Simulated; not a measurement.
Correlation energies from several functionals, in hartree. Species: F6+ [He] 2s1; No [Rn] 5f14 7s2; P [Ne] 3s2 3p3. Method: non-relativistic Kohn-Sham, PBE, spin-polarised, spherical densities, point nucleus; computed with a radial shooting solver on a logarithmic mesh with Libxc functionals. Every spin shell is full or empty, so the densities are truly spherical. Functionals are evaluated on that one density, not self-consistently.

PW92: F6+ -0.23345; No -10.973; P -1.1127
VWN5: F6+ -0.23452; No -11.016; P -1.1184
PZ: F6+ -0.23272; No -10.987; P -1.1079
Wigner: F6+ -0.11537; No -5.5276; P -0.68831
Chachiyo: F6+ -0.22985; No -10.863; P -1.0902
LYP: F6+ -0.079163; No -5.6506; P -0.56727
TPSS: F6+ -0.055968; No -6.6121; P -0.53001
revTPSS: F6+ -0.058344; No -6.6612; P -0.54490
r2SCAN: F6+ -0.057839; No -6.6953; P -0.52818
B95: F6+ -0.083951; No -8.2706; P -0.60086
Tao-Mo: F6+ -0.040473; No -6.4960; P -0.47855

Run times: 3 timed runs behind this took 0.07 to 0.34 s of wall time each, on one thread (processor not recorded).
